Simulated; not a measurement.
The numbers below are computed, except where a source is named.
Species: the selenium ion Se3+. Configuration: [Ar] 3d9.75 4s2 4p1 4d0.25 (fractional occupations, a model configuration). Level of theory: scalar-relativistic Kohn-Sham, SOGGA, spin-polarised, spherical densities, finite nucleus; open shells are filled with parallel spins first; Fermi nuclear charge, rms radius 4.14 fm (a radial shooting solver on a logarithmic mesh with Libxc functionals).

Normalised radial functions P(r) = r R(r), r in bohr:

r         4s down    4p up  4d down
0.005857   0.0897   0.0051   0.0000
0.008878   0.1198   0.0107   0.0001
0.01346    0.1499   0.0222   0.0004
0.02024    0.1672   0.0440   0.0011
0.03068    0.1493   0.0832   0.0034
0.04651    0.0663   0.1435   0.0100
0.06994   -0.0872   0.2118   0.0266
0.106     -0.2513   0.2425   0.0648
0.1607    -0.2508   0.1471   0.1357
0.2417     0.0414  -0.1087   0.2285
0.3664     0.4137  -0.3702   0.2896
0.5554     0.3175  -0.2951   0.2225
0.8351    -0.3262   0.1925  -0.0136
1.266     -0.8685   0.7203  -0.3659
1.919     -0.7302   0.7786  -0.6400
2.886     -0.2660   0.3860  -0.5985
4.375     -0.0325   0.0742  -0.2809
6.632     -0.0009   0.0037  -0.0514

4s down: eigenvalue -49.762 eV, 3 radial nodes at r = 0.0566, 0.232, 0.695 bohr, <r> = 1.62 bohr, 90 % of the charge inside 2.36 bohr. 4p up: eigenvalue -38.279 eV, 2 radial nodes at r = 0.208, 0.729 bohr, <r> = 1.85 bohr, 90 % of the charge inside 2.72 bohr. 4d down (empty): eigenvalue -19.177 eV, 1 radial node at r = 0.820 bohr, <r> = 2.63 bohr, 90 % of the charge inside 3.95 bohr.

Timing: the run behind this took 0.17 s of wall time on one thread (processor not recorded).
